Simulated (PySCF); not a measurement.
Match the calculated data to a structure.

All candidates are C5H9NO.

- UV, first state: lowest singlet excitation: 5.62 eV (221 nm, f = 0.001) [TDDFT CAM-B3LYP/def2-SVPD]
- 1H NMR: chemical shifts (computed TMS as zero) by class: 4.12 (1 H), 2.93 (2 H), 2.06 (2 H), 1.43 (2 H), 1.42 (2 H) ppm [GIAO HF/pcSseg-1]
- UV, strongest line: among the 10 lowest singlet transitions: S3 at 7.01 eV (177 nm, f = 0.082) [TDDFT CAM-B3LYP/def2-SVPD]
- Polarisability: 68.3 au [CAM-B3LYP/def2-SVPD]
- Triplet: lowest triplet excitation (Tamm–Dancoff): 5.17 eV [TDA CAM-B3LYP/def2-SVPD]
- Couplings: largest of the computed one-bond spin–spin couplings (means over like bonds): 13C–1H +142.3 (×2), 13C–1H +135.1 (×2), 13C–1H +134.0 (×2), 13C–1H +133.9 (×2), 15N–1H -91.6, 13C–13C +51.2, 13C–13C +36.1, 13C–13C +33.6 Hz [B3LYP/pcJ-1, spin–dipole term left out for some pairs]
- 13C NMR: chemical shifts (computed TMS as zero) by class: 177.3 (1 C), 38.9 (1 C), 30.3 (1 C), 22.9 (1 C), 20.8 (1 C) ppm [GIAO HF/pcSseg-1]
- Valence photoelectron: vertical ionisation energy: 9.43 eV [ΔSCF CAM-B3LYP/def2-SVPD]
- Rotational structure: rotational constants A, B, C: 4.622, 2.506, 1.738 GHz [PBE0-D3(BJ)/def2-SVP]
- NMR, other nuclei: isotropic shieldings of nuclei other than C and H, by class: 156 (1 N), -73 (1 O) ppm [GIAO HF/pcSseg-1]

Electronic properties: PySCF, gas phase, density fitting. Levels stand in brackets. Isolated species at its PBE0-D3(BJ)/def2-SVP geometry (one conformer only). NMR classes are plain means over equivalent atoms (diastereotopic ones count apart unless rotation or inversion swaps them), as if these changed places fast.

Problem. Which candidate is it?
A. `O=C1CCCCN1`
B. `CC/C=C/C(N)=O`
C. `CN1CCCC1=O`
D. `[H]/N=C/OCC(=C)C`

Solution. A. It is `O=C1CCCCN1`. Numbering: `[O:1]=[C:2]1[CH2:3][CH2:4][CH2:5][CH2:6][NH:7]1`. Its formula, C5H9NO, gives 2 degrees of unsaturation: 1 ring and 1 π bond in the structure found. 5 carbons fall into 5 classes; from least to most shielded: amide carbonyl carbon [C2] (177.3 ppm), ring sp3 carbon bound to nitrogen [C6] (38.9 ppm), sp3 carbon next to a carbonyl [C3] (30.3 ppm), ring CH2 carbon [C5] (22.9 ppm), ring CH2 carbon [C4] (20.8 ppm). Hydrogen classes from least to most shielded: 1 H on an amide nitrogen, N7 (4.12 ppm), 2 H on an sp3 carbon bound to nitrogen, C6 (2.93 ppm), 2 H on an sp3 carbon next to a carbonyl, C3 (2.06 ppm), 2 H on a ring CH2 carbon, C5 (1.43 ppm), 2 H on a ring CH2 carbon, C4 (1.42 ppm). The other shieldings belong to: 156 ppm, amide nitrogen [N7]; -73 ppm, amide oxygen [O1]. The couplings run between: +142.3 Hz, sp3 carbon bound to nitrogen [C6] and its hydrogen (with 1 like pair); +135.1 Hz, sp3 carbon next to a carbonyl [C3] and its hydrogen (with 1 like pair); +134.0 Hz, ring CH2 carbon [C5] and its hydrogen (with 1 like pair); +133.9 Hz, ring CH2 carbon [C4] and its hydrogen (with 1 like pair); -91.6 Hz, amide nitrogen [N7] and its hydrogen; +51.2 Hz, amide carbonyl carbon [C2] and sp3 carbon next to a carbonyl [C3]; +36.1 Hz, ring CH2 carbon [C5] and sp3 carbon bound to nitrogen [C6]; +33.6 Hz, sp3 carbon next to a carbonyl [C3] and ring CH2 carbon [C4]. The first electron is taken from the HOMO, whose largest Löwdin shares are 0.53 on the amide oxygen, 0.18 on the amide nitrogen, 0.10 on the amide carbonyl carbon and 0.06 on the sp3 carbon next to a carbonyl. The optimised geometry has point group C1 and is an asymmetric top.

The others, at the same levels:
- `CN1CCCC1=O` fails: its computed lowest singlet excitation is 5.85 eV (212 nm, f = 0.001) (against 5.62 eV), vertical ionisation energy is 9.05 eV (against 9.43 eV) and rotational constant A is 3.798 GHz (against 4.622 GHz).
- `[H]/N=C/OCC(=C)C` fails: its computed lowest singlet excitation is 6.47 eV (192 nm, f = 0.001) (against 5.62 eV), lowest triplet excitation (Tamm–Dancoff) is 4.30 eV (against 5.17 eV) and strongest line among the 10 lowest singlet transitions is S3 at 7.25 eV (171 nm, f = 0.418) (against S3 at 7.01 eV).
- `CC/C=C/C(N)=O` fails: its computed lowest singlet excitation is 4.96 eV (250 nm, f = 0.000) (against 5.62 eV), vertical ionisation energy is 9.68 eV (against 9.43 eV) and lowest triplet excitation (Tamm–Dancoff) is 3.88 eV (against 5.17 eV).

Each candidate is one conformer, not necessarily the lowest. The conformers computed, where there is a choice (atom-mapped SMILES and torsion angles):
- `[H]/[N:7]=[CH:6]/[O:5][CH2:4][C:2](=[CH2:1])[CH3:3]`: C1–C2–C4–O5 -126°, C2–C4–O5–C6 -179°, C4–O5–C6–N7 0°
- `[CH3:1][CH2:2]/[CH:3]=[CH:4]/[C:5]([NH2:6])=[O:7]`: C1–C2–C3–C4 -120°, C3–C4–C5–N6 -179°, H–N6–C5–C4 0°, H–N6–C5–C4 180°

The conformers of `O=C1CCCCN1` and `CN1CCCC1=O` aren't listed.

Wall-clock times with 16 atoms in the input: HF/pcSseg-1 NMR shielding, 8 s; PBE0-D3(BJ)/def2-SVP geometry optimisation (2 runs), 40 to 50 s each; B3LYP/pcJ-1 indirect spin-spin coupling, 62 s; TDDFT CAM-B3LYP/def2-SVPD (4 runs), 2.9 to 4.9 min each. They ran on one thread (processor not recorded). Each time covers all that its run computed.
